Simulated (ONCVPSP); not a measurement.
# bismuth ONCV: all-electron and pseudo phase curves

bismuth, optimised norm-conserving Vanderbilt (ONCV), made with ONCVPSP 4.0.1 (BLYP, scalar-relativistic). Core [Kr] 4d10 4f14, reference 5s2 5p6 5d10 6s2 6p2 (charge +1). Waves: 5s+6s: rc 1.40 bohr, ncon 5, nbas 8, qcut 8.2 1/bohr, 2 projectors; 5p+6p: rc 1.35 bohr, ncon 5, nbas 9, qcut 9.6 1/bohr, 3 projectors, debl 2.4 Ha; 5d: rc 1.45 bohr, ncon 4, nbas 8, qcut 8.5 1/bohr, 2 projectors, debl 3.5 Ha. Local part: polynomial inside 1.30 bohr (lpopt 5, dvloc0 -1 Ha). Core correction: none.

The phase is arctan(r·R′/R) of the radial function R(r), unwrapped; energies in Ha, scanned from -8 to 5 Ha. A pole is an energy at which the radial function vanishes at the test radius. The pseudo phase is shifted by a multiple of π to meet the all-electron one at the reference energy, and phase errors are pseudo minus all-electron; the curves can meet again beyond the range given. Levels narrower than the energy grid can be missing from the lists of poles.

Question: For each channel, where are the poles, and over which energies does the pseudopotential scatter like the atom?

Answer:

```
channel  radius (bohr)  reference energy (Ha)  poles, all-electron  poles, pseudo  unbroken range about the reference energy with phases within 0.05 rad  phase error 1 Ha above the reference energy (rad)
      s           1.42                  -0.81                -5.64          -5.64                                                        the whole range                                             -0.000
      p           1.37                  -0.42                -2.66          -2.66                                                        the whole range                                             +0.000
      d           1.47                  -1.28                 0.32           0.32                                                        the whole range                                             -0.000
```

Phases in the s channel:

```json
{"E (Ha)": "-7.96", "all-electron": "1.163", "pseudo": "1.163"}
{"E (Ha)": "-7.60", "all-electron": "1.084", "pseudo": "1.084"}
{"E (Ha)": "-7.24", "all-electron": "0.925", "pseudo": "0.925"}
{"E (Ha)": "-6.88", "all-electron": "0.482", "pseudo": "0.482"}
{"E (Ha)": "-6.52", "all-electron": "-0.688", "pseudo": "-0.688"}
{"E (Ha)": "-6.16", "all-electron": "-1.315", "pseudo": "-1.315"}
{"E (Ha)": "-5.80", "all-electron": "-1.519", "pseudo": "-1.519"}
{"E (Ha)": "-5.44", "all-electron": "-1.617", "pseudo": "-1.617"}
{"E (Ha)": "-5.08", "all-electron": "-1.679", "pseudo": "-1.679"}
{"E (Ha)": "-4.72", "all-electron": "-1.724", "pseudo": "-1.724"}
{"E (Ha)": "-4.36", "all-electron": "-1.761", "pseudo": "-1.761"}
{"E (Ha)": "-4.00", "all-electron": "-1.795", "pseudo": "-1.795"}
{"E (Ha)": "-3.64", "all-electron": "-1.828", "pseudo": "-1.828"}
{"E (Ha)": "-3.28", "all-electron": "-1.863", "pseudo": "-1.863"}
{"E (Ha)": "-2.92", "all-electron": "-1.901", "pseudo": "-1.901"}
{"E (Ha)": "-2.56", "all-electron": "-1.945", "pseudo": "-1.945"}
{"E (Ha)": "-2.20", "all-electron": "-1.996", "pseudo": "-1.996"}
{"E (Ha)": "-1.84", "all-electron": "-2.061", "pseudo": "-2.061"}
{"E (Ha)": "-1.48", "all-electron": "-2.143", "pseudo": "-2.143"}
{"E (Ha)": "-1.12", "all-electron": "-2.252", "pseudo": "-2.252"}
{"E (Ha)": "-0.76", "all-electron": "-2.404", "pseudo": "-2.404"}
{"E (Ha)": "-0.40", "all-electron": "-2.617", "pseudo": "-2.617"}
{"E (Ha)": "-0.04", "all-electron": "-2.908", "pseudo": "-2.909"}
{"E (Ha)": "0.32", "all-electron": "-3.258", "pseudo": "-3.258"}
{"E (Ha)": "0.68", "all-electron": "-3.596", "pseudo": "-3.596"}
{"E (Ha)": "1.04", "all-electron": "-3.864", "pseudo": "-3.864"}
{"E (Ha)": "1.40", "all-electron": "-4.056", "pseudo": "-4.057"}
{"E (Ha)": "1.76", "all-electron": "-4.193", "pseudo": "-4.193"}
{"E (Ha)": "2.12", "all-electron": "-4.291", "pseudo": "-4.292"}
{"E (Ha)": "2.48", "all-electron": "-4.365", "pseudo": "-4.366"}
{"E (Ha)": "2.84", "all-electron": "-4.422", "pseudo": "-4.423"}
{"E (Ha)": "3.20", "all-electron": "-4.468", "pseudo": "-4.468"}
{"E (Ha)": "3.56", "all-electron": "-4.505", "pseudo": "-4.506"}
{"E (Ha)": "3.92", "all-electron": "-4.535", "pseudo": "-4.536"}
{"E (Ha)": "4.28", "all-electron": "-4.561", "pseudo": "-4.563"}
{"E (Ha)": "4.64", "all-electron": "-4.584", "pseudo": "-4.585"}
{"E (Ha)": "5.00", "all-electron": "-4.604", "pseudo": "-4.605"}
```

Cost: the ONCVPSP run behind this took 4.2 s of wall time on one thread (processor not recorded).
